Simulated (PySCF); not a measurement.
Predicted microwave data (CAM-B3LYP/def2-SVPD in PySCF (dipole) on a GFN2-xTB geometry, gas phase) for one isomer of C6H9FO:

- Rotational constants: A = 2842, B = 2191, C = 1467 MHz
- Dipole components: |μa| = 1.10 D, |μb| = 0.53 D, |μc| = 0.44 D
- Inertial defect: -64.02 u·Å²
- κ: 0.05

Problem. Which candidate fits, each taken in the one conformer that was computed?
A. `[F:1][C@@H:2]1[CH2:3][O:4][CH2:5][C:6]12[CH2:7][CH2:8]2` with F1–C2–C3–O4 -138°, C2–C3–O4–C5 35°, C3–O4–C5–C6 -37°, O4–C5–C6–C7 168°
B. `[CH2:1]=[CH:2][CH2:3][C@H:4]([CH3:5])[C:6](=[O:7])[F:8]` with C1–C2–C3–C4 123°, C2–C3–C4–C5 -67°, C3–C4–C6–O7 10°
C. `[CH3:1][CH2:2][C@H:3]([OH:4])[C:5]1=[C:6]([F:7])[CH2:8]1` with C1–C2–C3–O4 -60°, C2–C3–O4–H -67°, C2–C3–C5–C6 -64°
D. `[CH:1]#[C:2][C@:3]([F:4])([CH2:5][CH3:6])[CH2:7][OH:8]` with C2–C3–C5–C6 61°, C2–C3–C7–O8 -178°, C3–C7–O8–H 56°
E. `[CH2:1]=[CH:2][C@@H:3]1[CH2:4][C@@H:5]([CH2:6][F:7])[O:8]1` with C1–C2–C3–C4 -116°, C4–C5–C6–F7 -74°
F. `[CH3:1][C:2]1=[CH:3][C@H:4]([F:5])[CH2:6][O:7][CH2:8]1` with C2–C3–C4–F5 139°, C3–C4–C6–O7 -50°, C4–C6–O7–C8 65°, C6–O7–C8–C2 -46°

Solution. A. It is F[C@@H]1COCC12CC2, an asymmetric top, point group C1. The candidates at the same level (rigid rotor, commonest isotopes):

```csv
SMILES,A (MHz),B (MHz),C (MHz),μa (D),μb (D),μc (D),Δ (u·Å²),point group,rotor
CC1=C[C@H](F)COC1,3190,1729,1192,2.14,0.19,0.05,-26.61,C1,asymmetric top
C#C[C@](F)(CC)CO,2439,1748,1308,1.25,0.40,0.70,-110.01,C1,asymmetric top
F[C@@H]1COCC12CC2,2842,2191,1467,1.10,0.53,0.44,-64.02,C1,asymmetric top
CC[C@H](O)C1=C(F)C1,3640,1111,912.4,0.67,0.17,1.25,-39.73,C1,asymmetric top
C=C[C@@H]1C[C@@H](CF)O1,7484,937.6,889.2,1.32,0.81,0.40,-38.16,C1,near-prolate asymmetric top
C=CC[C@H](C)C(=O)F,4456,1076,953.7,2.63,1.55,0.62,-52.99,C1,near-prolate asymmetric top
```

`C=C[C@@H]1C[C@@H](CF)O1` has A 163 % too high; `C#C[C@](F)(CC)CO` has B 20 % too low; `C=CC[C@H](C)C(=O)F` has A 57 % too high; `CC1=C[C@H](F)COC1` has B 21 % too low; `CC[C@H](O)C1=C(F)C1` has B 49 % too low. No structure here is proved a minimum.

Time and hardware: 6 timed runs behind this (TDDFT CAM-B3LYP/def2-SVPD; inputs of 17 atoms) needed 40 s to 4.6 min of wall time each (median 89 s), on one thread of various Arm Neoverse and Intel Xeon processors (where recorded). Some hosts were shared with other jobs, which can slow a run.
